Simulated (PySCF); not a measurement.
**Trend along the halogens: MH anions**

r²SCAN with double-zeta basis sets in PySCF, for the lowest determinant that a PBE0 search found; no spin–orbit coupling. De refers to high-spin ground-configuration atoms (the charge goes to the atom of lower measured ionisation energy or higher electron affinity, which is not always the lowest computed limit). A positive dipole points towards H; it is taken about the centre of mass and depends on that origin.

| M | basis | charged atom | state (unpaired electrons) | Re (Å) | ωe (cm⁻¹) | De (eV) | μ (D) |
| --- | --- | --- | --- | --- | --- | --- | --- |
| Br | def2-SVPD | Br− | doublet (σ ↑) | 2.297 | 533 | 0.34 | -1.99 |
| I | aug-cc-pVDZ/aug-cc-pVDZ-PP | I− | doublet (σ ↑) | 2.385 | 527 | 0.39 | -2.38 |
| At | aug-cc-pVDZ/aug-cc-pVDZ-PP | At− | doublet (σ ↑) | 2.389 | 562 | n/a | -2.39 |

The shortest bond is that of HBr⁻ (2.297 Å), the longest that of HAt⁻ (2.389 Å).

The rows differ in basis set, which adds steps of its own.

Down a group the atoms grow and get heavier, so bonds lengthen and wavenumbers fall; the exceptions here are the higher wavenumber at At. Relativity and the filled 4f shell contract the atoms of the sixth period.

Weak bonds: HBr⁻, HI⁻. Basis-set superposition, not corrected here, can be much of De in a small basis, most of all at correlated wavefunction levels. Spin–orbit coupling is left out. For an ion De counts to the pair picked by the measured ionisation energies or electron affinities, which need not be the lowest pair at this level. The highest Kohn–Sham level is positive in some of these anions. Much of that is self-interaction error, but it also means that the finite basis helps to hold the extra electron. States were picked by a PBE0 search and need not be the measured ground states.
